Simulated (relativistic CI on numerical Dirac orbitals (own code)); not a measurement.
## Fl XXXIV: q coefficients and field-shift factors

Computed by Dirac-Coulomb-Breit CI, separate exchange-only KLI orbitals for each configuration, derivatives by finite differences, unscaled Slater integrals, QED left out (own radial code, finite nucleus).

Configuration list (outside the closed core [Xe] 4f14): 5d¹⁰5f6s², 5d¹⁰5f³, 5d¹⁰5f²6s, 5d¹⁰5f6s6p, 5d¹⁰5f²6p, 5d¹⁰5f6p², 5d¹⁰6s²6p, 5d⁹5f²6s². Levels of other configurations are missing.

With x = (α/α₀)² − 1 an excitation energy changes as ω = ω₀ + qx; K = 2q/ω₀ is the relative enhancement. Terms are leading LS components, so labels can repeat. The field-shift factor is F = δν/δ⟨r²⟩ for the transition from the lowest level.

Lowest level 5d¹⁰5f³ ⁴I°9/2.

```tsv
Level	ω₀ (cm⁻¹)	q (cm⁻¹)	K	F (GHz/fm²)
5d¹⁰5f³ ²D°3/2	31353.2	-3426	-0.219	10.6
5d¹⁰5f³ ⁴G°5/2	51545.5	-2235	-0.0867	36.3
5d¹⁰5f³ ⁴I°11/2	70749.8	66420	1.88	52.6
5d¹⁰5f³ ²G°9/2	87909.6	63210	1.44	54.8
5d¹⁰5f³ ²K°13/2	98841.6	69160	1.4	60.4
5d¹⁰5f³ ⁴F°5/2	99019.4	64770	1.31	57.8
5d¹⁰5f³ ⁴S°3/2	99467.1	62600	1.26	62.8
5d¹⁰5f³ ²G°7/2	101292.3	64560	1.27	58.1
5d¹⁰5f³ ⁴G°7/2	114757.7	67150	1.17	67.1
5d¹⁰5f³ ²K°15/2	114926.9	68810	1.2	59.6
5d¹⁰5f³ ⁴D°5/2	124793.1	60720	0.973	64.9
5d¹⁰5f³ ⁴D°1/2	124957.7	64550	1.03	59.7
5d¹⁰5f³ ⁴D°3/2	125317.9	62330	0.995	62.2
```

At this charge transitions that keep the count of f electrons are usually good to a few per cent. Terms inside the open d or f shell come out 10 to 20 % too wide with unscaled integrals. Levels that differ in their count of f electrons can be misplaced by several ten thousand cm⁻¹, since the correlation energy of f electrons is missing or only estimated; rates across such gaps can be off by orders of magnitude.
